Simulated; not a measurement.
Polarisabilities and homonuclear dispersion coefficients (atomic units). Level of theory: scalar-relativistic Kohn-Sham, PBE, spin-polarised, spherical densities, finite nucleus; open shells are filled with parallel spins first (spin-orbit coupling, left out, can overturn this in heavy ions); Fermi nuclear charge, rms radius of each element as measured or else 0.836 A^(1/3) + 0.57 fm (a radial shooting solver on a logarithmic mesh with Libxc functionals). Response by self-consistent Sternheimer equations with the Hartree and adiabatic LDA kernel, the relativistic mass of each level held fixed and spin-orbit coupling left out. For heavy and open-shell atoms this level of theory can miss by tens of per cent. "Uncoupled" leaves out the induced potential. Quadrupole and octupole values are given only where no p, d or f shell is open.

| species | configuration | alpha1 (bohr^3) | alpha1, uncoupled | alpha2 (bohr^5) | alpha3 (bohr^7) | C6 | C8 | recommended alpha1 |
|---|---|---|---|---|---|---|---|---|
| Li2+ | 1s1 | 0.05942 | 0.05919 | 0.02410 | 0.02514 | 0.009733 | 0.02241 | - |
| Tc | [Kr] 4d5 5s2 | 80.84 | 154.6 | - | - | 916.4 | - | 79 +/- 10 |
| Ca+ | [Ar] 4s1 | 71.27 | 88.46 | 1719 | 10160 | 497.6 | 35250 | - |
| Lr | [Rn] 5f14 7s2 7p1 | 158.4 | 134.7 | - | - | 2471 | - | 320 +/- 20 |
| Ac | [Rn] 6d1 7s2 | 190.7 | 388.9 | - | - | 3529 | - | 203 +/- 12 |
| Bh | [Rn] 5f14 6d5 7s2 | 53.25 | 110.0 | - | - | 681.5 | - | 38 +/- 4 |
| Mg | [Ne] 3s2 | 72.31 | 123.7 | 894.7 | 17610 | 635.3 | 45220 | 71.2 +/- 0.4 |
| Pu | [Rn] 5f6 7s2 | 152.5 | 314.8 | - | - | - | - | 132 +/- 20 |
| Sc | [Ar] 3d1 4s2 | 118.8 | 229.4 | - | - | 1468 | - | 97 +/- 10 |

Recommended values: Schwerdtfeger and Nagle, table of static dipole polarisabilities (2023 update), measured or computed.

Run times: 9 timed runs behind this took 0.11 to 4.5 s of wall time each (median 2.1 s), on one thread (processor not recorded).
